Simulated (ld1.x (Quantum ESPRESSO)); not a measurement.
## PBE RRKJ dataset for Mg (Z = 12), scalar-relativistic all-electron reference.

The input file (ld1.x (Quantum ESPRESSO) 7.5):

```
&input
   title='Mg', zed=12., rel=1, dft='PBE', iswitch=3,
   config='[Ne] 3s2 3p0',
   nld=2, rlderiv=2.45, eminld=-2.0, emaxld=5.0, deld=0.02
 /
 &inputp
   pseudotype=2, tm=.false., rho0=0.001, lloc=1,
   nlcc=.true., new_core_ps=.true., rcore=1.45,
   file_pseudopw='Mg.UPF', file_wfcaegen='ae.wfc', file_wfcncgen='nc.wfc', file_beta='beta', file_chi='chi'
 /
2
3S  1  0   2.00   0.00  1.85  1.85  0.0
3P  2  1   0.00   0.00  2.25  2.25  0.0
 &test
   configts(1)='3s2 3p0'
 /
```

Command:

```bash
ld1.x < Mg.in > Mg.out
```

The program printed (shortened: banner, matrices, multipoles, cross overlaps and the repeated all-electron block are left out):

```
[... start of the log left out ...]
     Ekin =     401.022627 Ry,     200.511314 Ha,    5456.190804 eV
     Encl =    -960.774890 Ry,    -480.387445 Ha,  -13072.008314 eV
     Eh   =     191.866635 Ry,      95.933317 Ha,    2610.478556 eV
     Exc  =     -32.674991 Ry,     -16.337495 Ha,    -444.565895 eV

     normalization and overlap integrals

     s(1S/1S) =  1.000000  <r> =   0.1306  <r2> =    0.0230  r(max) =   0.0854
     s(2S/2S) =  1.000000  <r> =   0.6972  <r2> =    0.5856  r(max) =   0.5434
     s(2P/2P) =  1.000000  <r> =   0.6894  <r2> =    0.6113  r(max) =   0.4796
     s(3S/3S) =  1.000000  <r> =   3.1504  <r2> =   11.6544  r(max) =   2.5602
     s(3P/3P) =  1.000000  <r> =   4.5936  <r2> =   25.5117  r(max) =   3.4559

     ------------------------ End of All-electron run ------------------------

     --------------------- Generating NC pseudopotential ---------------------

      Generating local pot.: lloc=1, matching radius rcloc =   2.2500

      Computing core charge for nlcc:

       r > 1.46 : true rho core
      Core charge pseudized with two Bessel functions
      Integrated core pseudo-charge :   3.81
     Message from routine compute phi:
     negative determinant

      ld=   0.518054 f2ae -0.480859 faenor  0.129678
           0        1130        1129   100.99725620771487

 %%%%%%%%%%%%%%%%%%%%%%%%%%%%%%%%%%%%%%%%%%%%%%%%%%%%%%%%%%%%%%%%%%%%%%%%%%%%%%
     Error in routine compute_chi (1):
     n is too large
 %%%%%%%%%%%%%%%%%%%%%%%%%%%%%%%%%%%%%%%%%%%%%%%%%%%%%%%%%%%%%%%%%%%%%%%%%%%%%%

     stopping ...
```

The run stopped because the Bessel-function wave could not be built (negative determinant in compute_phi), and the routine for χ then failed on it.

The run took about 0.6 s on one core of a shared server CPU.
